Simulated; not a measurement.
Input (CCSD(T)/cc-pV(D+d)Z): A basis named .json is the Basis Set Exchange file of that set.

Input:
```yaml
crystal:
  periodic: [false, false, false]
  atoms:
    - {symbol: Al, position_ang: [-0.09986280, -0.13040329, 0.16035459]}
    - {symbol: H, position_ang: [1.29902809, 0.23450594, 0.81841256]}
    - {symbol: H, position_ang: [-0.16868356, 1.06853116, -1.28130801]}
    - {symbol: H, position_ang: [0.16787192, 0.39220571, -1.62171419]}
basis:
  gaussian:
    orbitals: cc-pV_D+d_Z.json
magnetization: {spin_polarized: true, initial_magnetization: 2}
correlation: {method: ccsd_t, electrons: outside_noble_gas}
```

End of the output:

```
5 core orbitals not correlated
reference -6627.11706710 eV, -243.5420601945 hartree; 4, 2 occupied and 29, 31 virtual orbitals, 377 factors
second order -1.86777179 eV of doubles, -0.00000000 eV of singles
coupled cluster: 0.07 GiB planned
cycle   1  -2.46526266 eV  change   -1.1e-1 eV  update   1.5e-2
cycle   2  -2.47004357 eV  change   -4.8e-3 eV  update   5.5e-3
cycle   3  -2.47362520 eV  change   -3.6e-3 eV  update   2.2e-3
cycle   4  -2.47446570 eV  change   -8.4e-4 eV  update   8.5e-4
cycle   5  -2.47458574 eV  change   -1.2e-4 eV  update   3.3e-4
cycle   6  -2.47464807 eV  change   -6.2e-5 eV  update   1.1e-4
cycle   7  -2.47465695 eV  change   -8.9e-6 eV  update   3.5e-5
cycle   8  -2.47465368 eV  change    3.3e-6 eV  update   1.4e-5
cycle   9  -2.47465553 eV  change   -1.8e-6 eV  update   5.6e-6
perturbative correction -0.04288513 eV, -0.0015759994 hartree
Total energy: -6629.63460775 eV, -243.6345781072 hartree
```
